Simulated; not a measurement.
Values are calculated unless marked as measured or tabulated.
Ra I, configuration [Rn] 7s2.

Level of theory: Dirac Kohn-Sham, AM05, spin-unpolarised, spherical densities, finite nucleus; Fermi nuclear charge, rms radius 5.7211 fm (a radial shooting solver on a logarithmic mesh with Libxc functionals).

Energy parts (eV):
total: -681003.95
kinetic: 814633.39
electron-nucleus: -1741100.88
Hartree: 257140.84
exchange-correlation: -11677.32

Orbitals (lengths in bohr, moments of r in powers of bohr; <r^-3> diverges for s and p1/2):
orbital,occ.,eigenvalue (eV),<r^2>,<r^4>,<r^-3>,<r>,small-component weight
1s1/2,2,-103826.9,0.0002968,2.482e-07,-,0.01458,1.15e-01
2s1/2,2,-19064.97,0.004403,0.00003443,-,0.06049,2.68e-02
2p1/2,2,-18373.88,0.003058,0.00001990,-,0.04923,2.70e-02
2p3/2,4,-15302.59,0.004229,0.00003512,30060,0.05891,2.32e-02
3s1/2,2,-4727.925,0.02848,0.001230,-,0.1573,9.13e-03
3p1/2,2,-4410.625,0.02567,0.001050,-,0.1481,9.10e-03
3p3/2,4,-3711.635,0.03187,0.001590,7310,0.1656,7.99e-03
3d3/2,4,-3194.524,0.02406,0.001020,1295,0.1432,7.88e-03
3d5/2,6,-3049.426,0.02572,0.001151,1022,0.1484,7.60e-03
4s1/2,2,-1158.715,0.1337,0.02570,-,0.3440,3.25e-03
4p1/2,2,-1017.268,0.1341,0.02647,-,0.3431,3.16e-03
4p3/2,4,-839.0924,0.1631,0.03895,1877,0.3789,2.73e-03
4d3/2,4,-609.6882,0.1648,0.04226,308.4,0.3780,2.52e-03
4d5/2,6,-576.5713,0.1743,0.04716,237.0,0.3890,2.42e-03
4f5/2,6,-275.9724,0.1749,0.05621,56.33,0.3850,2.07e-03
4f7/2,8,-267.7370,0.1799,0.05940,52.99,0.3907,2.03e-03
5s1/2,2,-241.0258,0.6001,0.5087,-,0.7324,9.87e-04
5p1/2,2,-188.2279,0.6625,0.6329,-,0.7678,8.97e-04
5p3/2,4,-148.9399,0.8110,0.9504,411.2,0.8496,7.55e-04
5d3/2,4,-72.1175,1.093,1.849,52.90,0.9793,5.68e-04
5d5/2,6,-66.5441,1.164,2.103,40.01,1.011,5.37e-04
6s1/2,2,-34.7782,3.146,14.39,-,1.677,2.18e-04
6p1/2,2,-20.7872,4.128,25.86,-,1.913,1.66e-04
6p3/2,4,-15.1026,5.346,44.08,57.14,2.174,1.29e-04
6d3/2,0,-1.4137,20.81,894.1,2.383,4.135,3.56e-05
6d5/2,0,-1.1760,23.84,1186,1.642,4.421,3.09e-05
7s1/2,2,-3.2346,25.34,993.3,-,4.736,2.56e-05
7p1/2,0,-1.2424,45.56,3434,-,6.307,1.36e-05
7p3/2,0,-0.8665,60.13,6078,3.813,7.233,1.06e-05

The highest occupied level is 7s1/2 at -3.235 eV. The electron density at the nucleus is 4.422e+06 e/bohr^3.

The run behind this needed 0.18 s of wall time on one thread (processor not recorded).
